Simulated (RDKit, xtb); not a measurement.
Molecule: C3H2O, net charge 0, singlet state. SMILES: O=C=C=C

Atoms: C1, C2, C3, O4, H5, H6. Bonds: C1-C2, C1-H5, C1-H6, C2-C3, C3-O4.

Optimised bond lengths (Å) and angles (degrees) at several levels: GFN-FF with xtb; MMFF94 with RDKit; GFN2-xTB with xtb.

```csv
coordinate,GFN-FF,MMFF94,GFN2-xTB
C1-C2,1.346,1.300,…
C1-H5,1.075,1.084,…
C1-H6,1.075,1.084,1.084
C2-C3,1.332,1.202,…
C3-O4,1.146,1.176,…
C2-C1-H5,120.5,120.7,…
C2-C1-H6,120.6,120.7,…
```

Problem. Some entries are withheld; supply them.

Solution. 
- C1-C2, GFN2-xTB: 1.315
- C1-H5, GFN2-xTB: 1.081
- C2-C3, GFN2-xTB: 1.273
- C3-O4, GFN2-xTB: 1.170
- C2-C1-H5, GFN2-xTB: 120.9
- C2-C1-H6, GFN2-xTB: 122.9
